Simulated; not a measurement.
The numbers below are computed, except where a source is named.
The neon ion Ne3+, configuration [He] 2s1.75 2p3 3d0.25 (fractional occupations, a model configuration).

Code: a radial shooting solver on a logarithmic mesh with Libxc functionals. Model: scalar-relativistic Kohn-Sham, PBE, spin-polarised, spherical densities, finite nucleus; open shells are filled with parallel spins first; Fermi nuclear charge, rms radius 3.0055 fm.

Energy parts (eV):
part                     energy
total                 -3363.842
kinetic                3366.680
electron-nucleus      -7599.388
Hartree                1154.280
exchange-correlation   -285.415

Orbitals (lengths in bohr, moments of r in powers of bohr; r(90%) holds 90 % of the orbital's charge):
| orbital | occ. | eigenvalue (eV) | <r> | r(90%) |
|---|---|---|---|---|
| 1s up | 1 | -920.7247 | 0.1580 | 0.283 |
| 1s down | 1 | -916.7611 | 0.1574 | 0.282 |
| 2s up | 1 | -110.2278 | 0.7820 | 1.22 |
| 2s down | 0.75 | -100.4058 | 0.8031 | 1.26 |
| 2p up | 3 | -87.8041 | 0.7344 | 1.21 |
| 2p down | 0 | -77.6748 | 0.7639 | 1.28 |
| 3d up | 0.25 | -19.2414 | 2.576 | 3.99 |

The highest occupied level is 3d up at -19.241 eV. The configuration is held as typed, so some empty levels lie below it. The density falls to 0.001 e/bohr^3 at r = 2.71 bohr. The spin density at the nucleus is 5.255 e/bohr^3 (1s -1.459, 2s 6.714).

Timing: the run behind this took 0.08 s (wall time) on one thread (processor not recorded).
